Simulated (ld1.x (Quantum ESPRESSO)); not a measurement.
# Pseudopotential generation for astatine: PAW, revPBE, scalar-relativistic.

```json
{
 "Element": "astatine (At)",
 "Generator": "ld1.x (Quantum ESPRESSO) 7.5",
 "Type": "PAW",
 "Functional": "revPBE",
 "Relativity": "scalar-relativistic",
 "Frozen core": "[Kr] 4d10 4f14",
 "Valence charge": "25",
 "Reference configuration": "5s2 5p6 5d10 6s1.5 6p5.5",
 "Partial waves": "5s (bound): rcut 1.10, rcutus 1.45 bohr; 6s (bound): rcut 1.10, rcutus 1.45 bohr; 5p (bound): rcut 1.15, rcutus 1.50 bohr; 6p (bound): rcut 1.15, rcutus 1.50 bohr; 5d (bound): rcut 1.35, rcutus 1.55 bohr; 5d channel at -0.75 Ry: rcut 1.35, rcutus 1.55 bohr",
 "Local potential": "all-electron potential smoothed inside 1.10 bohr (lloc = -2)",
 "Core correction": "a·sin(br)/r model core, default radius (core density twice the valence density)",
 "Augmentation charge": "BESSEL, radius 0.90 bohr"
}
```

All-electron outer shells of the reference configuration (revPBE, scalar-relativistic, ld1.x):

```json
{"shell": "4d", "level (eV)": "-489.52", "outermost node (bohr)": "0.18", "outermost maximum (bohr)": "0.37"}
{"shell": "4f", "level (eV)": "-195.29", "outermost node (bohr)": "–", "outermost maximum (bohr)": "0.33"}
{"shell": "5s", "level (eV)": "-187.32", "outermost node (bohr)": "0.43", "outermost maximum (bohr)": "0.74"}
{"shell": "5p", "level (eV)": "-117.63", "outermost node (bohr)": "0.46", "outermost maximum (bohr)": "0.82"}
{"shell": "5d", "level (eV)": "-40.36", "outermost node (bohr)": "0.49", "outermost maximum (bohr)": "0.97"}
{"shell": "6s", "level (eV)": "-19.78", "outermost node (bohr)": "0.93", "outermost maximum (bohr)": "1.70"}
{"shell": "6p", "level (eV)": "-6.94", "outermost node (bohr)": "1.07", "outermost maximum (bohr)": "2.16"}
```

Calculated quality:

```json
{
  "Cutoffs needed": "80 Ry and 140 Ry (the cutoffs (Ry, on a coarse ladder) from which the occupation-weighted sum of valence levels, in a spherical-Bessel basis at the reference potential, stays within 10 and 1 mRy of its value at 400 Ry)",
  "Ghost test": "no extra level below or beside the all-electron valence levels (s, p, d, f tested) (spherical-Bessel basis up to 400 Ry, 20 bohr box)",
  "Configuration tests": "test run stopped at test 4 of 7 (negative rho)",
  "Lowest eigenvalue of the overlap operator": "0.05 (p channel)"
}
```

Generation and tests took about 1.9 s on one core of a shared server CPU.
